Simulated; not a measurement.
Program: an electronic-structure code. Geometries: PBE0-D4/def2-TZVP. ΔE: electronic, gas phase. CBS: MP2 limit from def2 TZ/QZ plus the TZ coupled-cluster correction, frozen cores. Functionals use def2-TZVPP. Scalar relativity is left out up to krypton. One conformer a species, not always the lowest.

Consider the redistribution: `[SiH3][O][Zn][Cl]` + `F[Si]1(Cl)CO1` → `[F][Zn][Cl]` + `[SiH3]O[Si]1(Cl)CO1`.

(1) Is it downhill or uphill in electronic energy at CCSD(T)/CBS, and by how much? (An estimate is asked.)

(2) What do these levels give: r2SCAN-D4, ωB97X-V, ωB97M-V, PBE0, SCS-MP2/def2-TZVPP, MP2/def2-QZVPP? (Best estimate.)

Largest T1 diagnostic among the species: 0.016.

Answers

(1) Computed: Uphill: ΔE = +3.3 kJ/mol.

(2) The calculation gave: r2SCAN-D4 5.8, ωB97X-V 3.1, ωB97M-V 4.2, PBE0 6.3, SCS-MP2/def2-TZVPP 10.1, MP2/def2-QZVPP 6.6 kJ/mol.

The D4 term adds −5.5 kJ/mol with B3LYP and −3.3 kJ/mol with PBE0; it sums over pairs of atoms, weighted by their polarisabilities, and B3LYP, whose exchange is more repulsive, gets the larger term. In def2-TZVPP, CCSD(T) changes the Hartree–Fock value by +7.2 kJ/mol (the triples alone add +1.0 kJ/mol) and MP2 by +8.9 kJ/mol.

B3LYP here is the variant with VWN-RPA as its local correlation; programs differ in this.

Wall times of runs on species here (3 to 11 atoms): PBE0-D4/def2-TZVPP single point (4 runs), 1 to 4.4 s each; CCSD(T)/def2-TZVPP single point (2 runs), 62 s to 5 min each. They ran on 2 to 4 threads of various Arm Neoverse and Intel Xeon processors. The hosts were shared with other jobs. The program was a development build.
